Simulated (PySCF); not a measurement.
Someone meant to run HF/6-31G, IEF-PCM(water) run with PySCF on C$_{2}$H$_{3}$O$_{2}$ (SMILES [CH2]C(=O)O), doublet, at a GFN2-xTB geometry.

The PySCF input:
```python
from pyscf import gto, scf, solvent

mol = gto.M(
    atom='''
C     0.047659    0.082433   -0.051182
O     0.272140    1.158506   -0.578460
O    -1.156745   -0.201742    0.493676
H    -1.749413    0.557359    0.387736
C     0.980188   -0.988971    0.064329
H     0.690192   -1.902860    0.547326
H     1.968976   -0.869389   -0.335668
''',
    basis='6-31g',
    charge=0,
    spin=1,
    verbose=4,
)

mf = scf.UHF(mol)
mf = mf.PCM()
mf.with_solvent.method = 'IEF-PCM'
mf.with_solvent.eps = 'water'
mf.kernel()
```

What the program printed (banner, timings and long lists left out):

```
[INPUT]  6 H      0.690192000000  -1.902860000000   0.547326000000 AA    1.304273853366  -3.595884253390   1.034296240854 Bohr   0.0
[INPUT]  7 H      1.968976000000  -0.869389000000  -0.335668000000 AA    3.720825385842  -1.642907105709  -0.634320588781 Bohr   0.0

nuclear repulsion = 113.963200344959
number of shells = 26
number of NR pGTOs = 100
number of NR cGTOs = 42
basis = 6-31g
ecp = {}

******** <class 'pyscf.solvent._attach_solvent.PCMUHF'> ********
method = PCMUHF
initial guess = minao
damping factor = 0
level_shift factor = 0
DIIS = <class 'pyscf.scf.diis.CDIIS'>
diis_start_cycle = 1
diis_space = 8
diis_damp = 0
SCF conv_tol = 1e-09
SCF conv_tol_grad = None
SCF max_cycles = 50
direct_scf = True
direct_scf_tol = 1e-13
number electrons alpha = 16  beta = 15
******** <class 'pyscf.solvent.pcm.PCM'> (In testing) ********

WARN: PCM is an experimental feature. It is still in testing.
Features and APIs may be changed in the future.

lebedev_order = 29 (302 grids per sphere)
eps = water
frozen = False
Set gradient conv threshold to 3.16228e-05
Traceback (most recent call last):
  File "input.py", line 23, in <module>
  File "<string>", line 2, in kernel
  File "site-packages/pyscf/scf/hf.py", line 2099, in scf
  File "site-packages/pyscf/scf/hf.py", line 132, in kernel
  File "site-packages/pyscf/solvent/_attach_solvent.py", line 88, in get_veff
  File "site-packages/pyscf/solvent/ddcosmo.py", line 764, in kernel
  File "site-packages/pyscf/solvent/pcm.py", line 470, in _get_vind
  File "site-packages/pyscf/solvent/pcm.py", line 433, in build
TypeError: unsupported operand type(s) for -: 'str' and 'float'
```

Question: Why isn't this the intended calculation, and what should change?

Answer: Eps was given the solvent's name. The program stops before any SCF cycle: `TypeError: unsupported operand type(s) for -: 'str' and 'float'`. Mend: 78.3553.
```diff
 mf.with_solvent.method = 'IEF-PCM'
-mf.with_solvent.eps = 'water'
+mf.with_solvent.eps = 78.3553
 mf.kernel()
```
The mended run converges to -227.09292 Eh.
